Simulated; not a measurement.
Consider the isomerisation: `C[CH](C)[Ge][F]` → `C/[C]([GeH3])=C\F`.

Computed with an electronic-structure code on PBE0-D4/def2-TZVP structures; ΔE is electronic, products minus reactants. CBS: MP2 limit from def2 TZ/QZ plus the TZ coupled-cluster correction, frozen cores. Functionals use def2-TZVPP. B3LYP here is the variant with VWN-RPA as its local correlation; programs differ in this. For Ge outer-core shells are correlated without core-valence functions, which leaves a few kJ/mol of doubt a bond. Scalar relativity is left out up to krypton. One conformer a species, not always the lowest.

CCSD(T)/CBS gives +157.1 kJ/mol.

Question: Another level gave +156.0 kJ/mol. Which?
A. PBE0/def2-TZVPP
B. r2SCAN/def2-TZVPP
C. B3LYP/def2-TZVPP
D. HF/def2-TZVPP

Answer: C. B3LYP 156.0, HF/def2-TZVPP 138.9, PBE0 148.3, r2SCAN 143.0 kJ/mol.

Largest T1 diagnostic among the species: 0.013.

The D4 term adds +3.7 kJ/mol with B3LYP and +1.8 kJ/mol with PBE0; it sums over pairs of atoms, weighted by their polarisabilities, and B3LYP, whose exchange is more repulsive, gets the larger term.

CCSD(T)/CBS has its own doubt, a few kJ/mol and more with outer-core shells, so smaller differences from it don't rank the levels.

Wall times of runs on species here (12 atoms): PBE0-D4/def2-TZVPP single point (2 runs), 3.3 to 4 s each; CCSD(T)/def2-TZVPP single point (2 runs), 3.9 to 6.5 min each. They ran on 4 threads of Arm Neoverse V1 or Intel Xeon Platinum 8488C. The hosts were shared, so the times are rough. The program was a development build.
